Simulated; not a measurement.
`[OH][In]([SH])[SeH]`. Charge 0, multiplicity 1. In takes the def2 core potential.

Cartesian coordinates in Å:
```
O -0.387 0.287 -1.947
In -0.068 0.014 -0.013
S 2.188 -0.453 0.531
Se -1.947 0.170 1.619
H -1.303 0.475 -2.165
H 2.557 -0.375 -0.761
H -1.038 -0.118 2.736
```

Problem. List the harmonic frequencies (cm⁻¹, unscaled) at PBE0-D4/def2-TZVP. (An estimate is asked.)

Solution. The program gave: 65, 105, 110, 167, 233, 237, 272, 363, 596, 604, 675, 807, 2443, 2704, 3893.

Problem. Is this a minimum?

Solution. Yes, all 15 modes are real.

Problem. Give the ideal-gas thermochemistry at 298.15 K and 1 bar (rigid rotor, harmonic oscillator; point group Cs, symmetry number 1).

Solution. Zero-point energy 79.4 kJ/mol; H(298) − E = 103.0 kJ/mol; entropy 388.8 J/(mol·K), of which translation 177.5, rotation 122.6, vibration 88.8; G(298) − E = -13.0 kJ/mol. Modes under 100 cm⁻¹ are hindered rotations or soft bends, so the harmonic entropy is rough.

Wall times of runs on this molecule (7 atoms): PBE0-D4/def2-TZVP relaxation, 37 s; PBE0-D4/def2-TZVP vibrational analysis, 2.2 min. They ran on 4 threads of Arm Neoverse V1. The hosts were shared, so the times are rough. The program was a development build.
